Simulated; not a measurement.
**Ligand exchange: GaH2F + C4H10S → GaH2(SH) + C4H9F**

Species: GaH2F `[F][GaH2]`, singlet; C4H10S (isobutyl mercaptan) `CC(C)CS`, singlet; GaH2(SH), singlet; C4H9F `CC(C)CF`, singlet. The partners trade F for SH: Ga–F and C–SH bonds give way to Ga–SH and C–F.

Shapes, held fixed at every level: PBE0-D4/def2-TZVP. Flexible molecules stand in one conformer, not always the lowest. Programs: an electronic-structure code. Electronic energies: no zero-point or thermal term.

**Question.** Estimate ΔE of this reaction.

**Answer.** The highest level, CCSD(T)/def2-TZVPP, gives ΔE = +21.0 kJ/mol; the levels span +14.1 to +31.3. The column of differences is taken from that level and isn't an error. No measured value is set beside it here. Relativity is left out for Ga. Outer-core shells of Ga are correlated, in sets that cover them unevenly.

```
               level                    kind  ΔE (kJ/mol)  less CCSD(T)/def2-TZVPP
   PBE-D4/def2-TZVPP                     GGA        +15.6                     -5.4
r2SCAN-D4/def2-TZVPP                meta-GGA        +15.0                     -6.0
 B3LYP-D4/def2-TZVPP           global hybrid        +17.6                     -3.4
  PBE0-D4/def2-TZVPP           global hybrid        +14.1                     -6.9
  wB97X-V/def2-TZVPP  range-separated hybrid        +19.1                     -1.9
   B2PLYP/def2-TZVPP           double hybrid        +20.0                     -1.0
      MP2/def2-TZVPP     perturbation theory        +31.3                    +10.3
  CCSD(T)/def2-TZVPP   coupled cluster or CI        +21.0                      0.0
```

Timing: 30 timed runs behind this (inputs of 4 to 15 atoms) took 1.3 s to 16 min of wall time each (median 4.2 s), on 2 to 4 threads of Arm Neoverse V1 (where recorded). Of these: PBE-D4/def2-TZVPP single point (4 runs), 1.3 to 3.4 s each; CCSD(T)/def2-TZVPP single point (4 runs), 6.5 s to 16 min each. This isn't a like-for-like benchmark. Some hosts were shared with other jobs. The program was a development build.
